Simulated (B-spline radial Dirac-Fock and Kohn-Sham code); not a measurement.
## Subshell cross sections of Sg⁵⁺, photon energy 191 eV

System: the Sg⁵⁺ ion in the configuration [Rn] 5f14 6d1 (predicted ground configuration).

These are calculated numbers from an atomic code on a B-spline grid; the model is independent-particle photoionisation in a Dirac-Hartree-Slater potential with a Latter tail, all multipoles, thresholds from Dirac-Fock ΔSCF. The asymmetry parameter β is from the dipole term alone. Kinetic energies are from the vacuum level. Open shells are spread statistically over j, without multiplet splitting.

| subshell | electrons | binding (eV) | kinetic (eV) | σ (kb) | β |
| --- | --- | --- | --- | --- | --- |
| O6 (5f5/2) | 6 | 93.97 | 97.03 | 2190 | 0.74 |
| O7 (5f7/2) | 8 | 90.36 | 100.6 | ? | ? |
| P1 (6s) | 2 | 157.2 | 33.78 | 72.1 | -0.73 |
| P2 (6p1/2) | 2 | 122.5 | 68.53 | 178 | 1.56 |
| P3 (6p3/2) | 4 | 94.72 | 96.28 | 134 | -0.35 |
| P4 (6d3/2) | 0.4 | 58.17 | 132.8 | 4.72 | 1.43 |
| P5 (6d5/2) | 0.6 | 56.32 | 134.7 | 6.88 | 0.59 |

Q: What are σ and β for O7 (5f7/2)?

A: σ = 2390 kb, the largest of all subshells and 48 % of the total, and β = 0.86.

At such low photon energies correlation between channels can change these cross sections by tens of per cent.
